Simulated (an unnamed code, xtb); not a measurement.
One start relaxed at several levels (xtb for GFN2-xTB, else the unnamed code in def2-TZVP with def2 ECPs; the unnamed code runs restricted): TiI4, start shape: seesaw.

```xyz
5

Ti     0.5028    -0.3063     0.0657
I      1.4180     1.6338     2.1078
I     -0.4125    -2.2464    -1.9765
I      0.3465     1.8726    -1.9344
I     -1.8548    -0.9538     1.7375
```
Charge 0, spin multiplicity 1.

Bonds are judged by distance (1.2 times the sum of covalent radii, 1.32 for bridging hydrogen, 1.5 where pieces are held stiffly; atoms across a flat four-ring of two O, N, S or halogen bridges, and doubly bridged s-block atoms, are not joined).

```csv
level,first stationary point,lowering from it (kcal/mol),final structure,point group,I–Ti bonds (Å),lowest mode (cm⁻¹),"rough cost (core-s, shared machine)"
GFN2-xTB,minimum,0.0,"same bonds, tetrahedral",Td,2.642 to 2.643,44,-
PBE,minimum,0.0,"same bonds, tetrahedral",Td,2.554,47,300
B3LYP (VWN5),minimum,0.0,"same bonds, tetrahedral",Td,2.556,49,500
```
